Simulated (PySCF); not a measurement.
**Removing the step error of a finite difference**

System: C$_{2}$H$_{8}$O$_{2}$SSi, singlet, at a GFN2-xTB geometry, atoms displaced at random by about 0.08 Å a coordinate. Level: PySCF with B3LYP/STO-3G, gradient. Sums are taken with unrounded values, so a last digit can differ.

Central differences of the energy along x of atom 4 gave a gradient component of 0.068767 Eh/bohr at step 0.05 and 0.063750 Eh/bohr at step 0.2 (atomic units).

Extrapolate to zero step.

The leading error of a symmetric difference goes as h², so A(h) = A0 + c h². Then c = (0.063750 - (0.068767))/(0.2² - 0.05²) = -0.134 (atomic units) and A0 = 0.068767 - c × 0.05² = 0.069101 Eh/bohr. The analytic value from the same program and level (with grid response) is 0.069101 Eh/bohr: the smaller step missed it by -0.000334, the extrapolation by 0.000000.
